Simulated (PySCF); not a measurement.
ZnMe2(en), C4H14N2Zn (singlet state).
Z-matrix (Å and degrees, PBE0-D3(BJ)/def2-SVP geometry), rows numbered from 1:
```
Zn
C   1  2.0010
H   2  1.1076  1  112.78
H   2  1.1048  1  112.59  3  -120.11
H   2  1.1049  1  112.95  3   120.22
C   1  2.0006  2  150.21  3   177.44
H   6  1.1077  1  112.51  2  -169.07
H   6  1.1053  1  112.53  2    71.08
H   6  1.1043  1  113.12  2   -48.73
N   1  2.2939  2  100.71  3    37.39
C  10  1.4529  1  108.19  2  -114.70
C  11  1.5214 10  110.41  1    41.72
N  12  1.4523 11  110.36 10   -58.60
H  10  1.0185  1  106.47  2     5.68
H  10  1.0172  1  110.34  2   122.55
H  11  1.1065 10  113.74  1   164.70
H  11  1.1026 10  107.86  1   -77.21
H  12  1.1026 11  109.00 10    59.66
H  12  1.1065 11  109.05 10   175.72
H  13  1.0188  1  106.58  2  -156.30
H  13  1.0172  1  110.26  2   -39.48
```

Method: PBE0-D3(BJ)/def2-SVP geometry optimisation, gas phase (PySCF).

Masses are those of the commonest isotopes; rigid-rotor values at the optimised geometry. The values belong to one conformer.

(1) Give the principal moments of inertia and the rotational constants in MHz.

(2) What kind of rotor is it?

(3) What does the inertial defect say?

(4) Give the coordinates in the principal-axis frame, origin at the centre of mass.

(5) Where do the levels up to J = 3 lie, in MHz?

(6) Which types of transition are allowed, and where do some lines up to J = 5 fall?

## Answers

(1) Ia = 224.30, Ib = 362.09, Ic = 404.99 u·Å²; 505379 MHz·u·Å²/I gives A = 2253, B = 1396, C = 1248 MHz.

(2) An asymmetric top; Ray's κ = -0.706.

(3) Not planar: Δ = Ic − Ia − Ib = -181.40 u·Å². For a rigid frame Δ = −2 Σ m c², so Σ m c² = 90.70 u·Å² lies off the ab plane: 23.05 from hydrogen and 67.65 from heavier atoms. The atom farthest from that plane is 2.12 Å away.

(4) The sense of each axis is arbitrary; atoms in the order of the calculation.
```
atom  mass (u)   a (Å)   b (Å)   c (Å)
 Zn1    63.929   0.820   0.003   0.001
  C2    12.000   1.316   1.925  -0.255
  H3     1.008   0.433   2.582  -0.381
  H4     1.008   1.947   2.085  -1.148
  H5     1.008   1.887   2.339   0.595
  C6    12.000   1.353  -1.909   0.248
  H7     1.008   0.496  -2.604   0.150
  H8     1.008   1.793  -2.101   1.243
  H9     1.008   2.108  -2.247  -0.484
 N10    14.003  -0.971  -0.169  -1.422
 C11    12.000  -2.158  -0.434  -0.627
 C12    12.000  -2.156   0.421   0.631
 N13    14.003  -0.968   0.154   1.422
 H14     1.008  -1.035   0.721  -1.914
 H15     1.008  -0.805  -0.897  -2.113
 H16     1.008  -3.106  -0.272  -1.174
 H17     1.008  -2.139  -1.498  -0.337
 H18     1.008  -2.137   1.485   0.341
 H19     1.008  -3.103   0.259   1.179
 H20     1.008  -1.029  -0.739   1.908
 H21     1.008  -0.805   0.878   2.118
```

(5) Above 0(0,0):
J = 1: 1(0,1) 2644, 1(1,1) 3501, 1(1,0) 3649
J = 2: 2(0,2) 7913, 2(1,2) 8640, 2(1,1) 9084, 2(2,1) 11656, 2(2,0) 11674
J = 3: 3(0,3) 15776, 3(1,3) 16339, 3(1,2) 17225, 3(2,2) 19587, 3(2,1) 19673, 3(3,1) 24254, 3(3,0) 24255
The levels of one J sum to (2J + 1)J(J + 1)(A + B + C)/3.

(6) The dipole components are |μa| = 6.04 D, |μb| = 0.04 D, |μc| = 0.03 D. The squared components, which scale the intensities, stand as 1.00 : 0.00 : 0.00 (a : b : c). Some lines, for components of 0.1 D or more:

| type | branch | J(Ka,Kc) | MHz | lower level (cm⁻¹) |
| --- | --- | --- | --- | --- |
| a | Q | 5(2,3) ← 5(2,4) | 542 | 1.445 |
| a | Q | 3(1,2) ← 3(1,3) | 886 | 0.545 |
| a | Q | 4(1,3) ← 4(1,4) | 1469 | 0.887 |
| a | R | 2(1,2) ← 1(1,1) | 5139 | 0.117 |
| a | R | 4(3,2) ← 3(3,1) | 10606 | 0.809 |
| a | R | 4(2,2) ← 3(2,1) | 10723 | 0.656 |
| a | R | 5(1,5) ← 4(1,4) | 12784 | 0.887 |
| a | R | 5(4,1) ← 4(4,0) | 13257 | 1.379 |
| a | R | 5(2,3) ← 4(2,2) | 13473 | 1.014 |
| a | R | 5(1,4) ← 4(1,3) | 13497 | 0.936 |

PBE0-D3(BJ)/def2-SVP frequencies: not computed here. These are rigid-rotor constants of the computed structure; measured ground-state constants (B0) also hold zero-point vibration. A rigid rotor knows nothing of internal rotation, which can split or shift real lines. Quadrupole hyperfine structure (14N) is left out.

The PBE0-D3(BJ)/def2-SVP geometry optimisation behind this (21 atoms in its input) needed 54 s of wall time on 2 threads of AMD EPYC 9R45, with a peak memory of 0.93 GiB. The host was shared with other jobs, which can slow a run.
